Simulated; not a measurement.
One change: `CBC(O)(F)F` becomes `CNC(O)(F)F`.

PBE0-D4/def2-TZVP geometries, multiplicity 1. Each molecule was computed in one conformer, which needn't be the lowest.

```
                                        property  `CBC(O)(F)F`
size of the dipole moment (B3LYP/def2-TZVPP) / D          2.89
               HOMO energy (PBE/def2-TZVPP) / eV         -7.20
           HOMO–LUMO gap (B3LYP/def2-TZVPP) / eV          6.62
           HOMO energy (ωB97M-V/def2-TZVPP) / eV        -11.18
            HOMO–LUMO gap (PBE0/def2-TZVPP) / eV          7.05
             LUMO energy (B3LYP/def2-TZVPP) / eV         -2.00
```

Problem. Give the same properties after the change, and the shifts. (Best estimate.)

Solution. The program gave:
```json
{"property": "size of the dipole moment (B3LYP/def2-TZVPP) / D", "`CNC(O)(F)F`": "2.89", "shift": "0.00"}
{"property": "HOMO energy (PBE/def2-TZVPP) / eV", "`CNC(O)(F)F`": "-6.30", "shift": "0.90"}
{"property": "HOMO–LUMO gap (B3LYP/def2-TZVPP) / eV", "`CNC(O)(F)F`": "8.15", "shift": "1.53"}
{"property": "HOMO energy (ωB97M-V/def2-TZVPP) / eV", "`CNC(O)(F)F`": "-10.26", "shift": "0.92"}
{"property": "HOMO–LUMO gap (PBE0/def2-TZVPP) / eV", "`CNC(O)(F)F`": "8.77", "shift": "1.72"}
{"property": "LUMO energy (B3LYP/def2-TZVPP) / eV", "`CNC(O)(F)F`": "0.53", "shift": "2.53"}
```

With PBE0 the HOMO rises by 0.95 eV and the LUMO rises by 2.67 eV, so the gap widens by about 1.72 eV. PBE moves the HOMO by 0.90 eV and ωB97M-V by 0.92 eV. Dipoles are sizes alone; their direction can turn.

B3LYP here is the variant with VWN-RPA as its local correlation; programs differ in this.

Positive LUMOs are unbound, so they and the gaps depend on the basis.

Wall times of runs on species here (11 atoms): PBE0-D4/def2-TZVPP single point (2 runs), 2.9 to 3.2 s each; B97M-V/def2-TZVPP single point, 9 s; wB97M-V/def2-TZVPP single point (2 runs), 11 to 13 s each; PBE0-D4/def2-TZVP relaxation (2 runs), 37 to 95 s each; PBE0-D4/def2-TZVP vibrational analysis, 2.6 min. They ran on 4 threads of Arm Neoverse V1 (where recorded). Some hosts were shared, and the program was a development build.
